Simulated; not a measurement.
Pd, configuration [Kr] 4d10 (the NIST ground configuration).

All-electron calculation, scalar-relativistic Kohn-Sham, PBE, spin-polarised, spherical densities, finite nucleus; Fermi nuclear charge, rms radius 4.5318 fm. Program: a radial shooting solver on a logarithmic mesh with Libxc functionals.

Energy parts (eV):
part                       energy
total                 -137303.059
kinetic                142411.299
electron-nucleus      -331784.879
Hartree                 55986.565
exchange-correlation    -3916.044

Orbitals (lengths in bohr, moments of r in powers of bohr; <r^-3> diverges for s and p1/2; r(max) is where P^2 peaks):
| orbital | occ. | eigenvalue (eV) | <r> | <r^-3> | r(max) | <r^4> |
|---|---|---|---|---|---|---|
| 1s | 2 | -24165.26 | 0.03185 | - | 0.02066 | 4.883e-06 |
| 2s | 2 | -3528.143 | 0.1383 | - | 0.1168 | 0.0008750 |
| 2p | 6 | -3163.214 | 0.1206 | 3504 | 0.09340 | 0.0006270 |
| 3s | 2 | -636.0380 | 0.3793 | - | 0.3418 | 0.04159 |
| 3p | 6 | -516.0678 | 0.3787 | 618.1 | 0.3350 | 0.04474 |
| 3d | 10 | -325.5055 | 0.3576 | 84.12 | 0.2824 | 0.04388 |
| 4s | 2 | -85.3274 | 0.9469 | - | 0.8514 | 1.569 |
| 4p | 6 | -51.1991 | 1.044 | 98.55 | 0.9103 | 2.523 |
| 4d | 10 | -4.0477 | 1.590 | 6.747 | 1.099 | 28.37 |
| 5s | 0 | -3.3215 | 3.455 | - | 2.684 | 358.3 |

The highest occupied level is 4d at -4.048 eV. The electron density at the nucleus is 1.36e+05 e/bohr^3 (large components only). The density falls to 0.001 e/bohr^3 at r = 4.08 bohr. Summed over all electrons, <r^2> = 45.13 bohr^2, which gives a Langevin (diamagnetic) susceptibility term of -35.7 x 10^-6 cm^3/mol.

The calculation behind this needed 0.31 s of wall time on one thread (processor not recorded).
